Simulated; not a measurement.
GaMe2F (C₂H₆FGa). Charge 0, multiplicity 3. Geometry B3LYP-D4/def2-SVP, that of the neutral singlet; atoms count from 1.

```xyz
10

Ga   -0.0256   -0.4988    0.1905
C     0.1239    0.8630    1.6031
H    -0.7819    1.4907    1.6245
H     0.9843    1.5271    1.4232
H     0.2410    0.3777    2.5827
C    -0.1025   -0.4148   -1.7740
H     0.8656   -0.0741   -2.1766
H    -0.8723    0.2968   -2.1123
H    -0.3241   -1.4103   -2.1847
F    -0.1083   -2.1573    0.8236
```

At PBE0-D4/def2-TZVP a singlet of charge 0 lies 5.50 eV below the triplet at the same geometry.

**Question.** Estimate the Mulliken populations from the PBE0/def2-TZVP orbitals of the program.

**Answer.** 
| atom | charge (e) | spin (α − β) |
| --- | --- | --- |
| Ga1 | 0.10 | 1.08 |
| C2 | -0.43 | 0.39 |
| H3 | 0.19 | 0.00 |
| H4 | 0.18 | 0.00 |
| H5 | 0.19 | 0.01 |
| C6 | -0.43 | 0.39 |
| H7 | 0.19 | 0.00 |
| H8 | 0.18 | 0.00 |
| H9 | 0.19 | 0.01 |
| F10 | -0.36 | 0.11 |
Mulliken values depend strongly on the basis.

**Question.** Where does the spin sit?

**Answer.** Summed by element: Ga 1.08, C 0.79, H 0.02, F 0.11, of 2 unpaired in all. Largest on single atoms: Ga1 1.08, C2 0.39, C6 0.39.

**Question.** And the Mayer bond orders between heavy atoms (over 0.3)?

**Answer.** Ga1–C2 0.81 (1.97 Å); Ga1–C6 0.81 (1.97 Å); Ga1–F10 0.93 (1.78 Å).
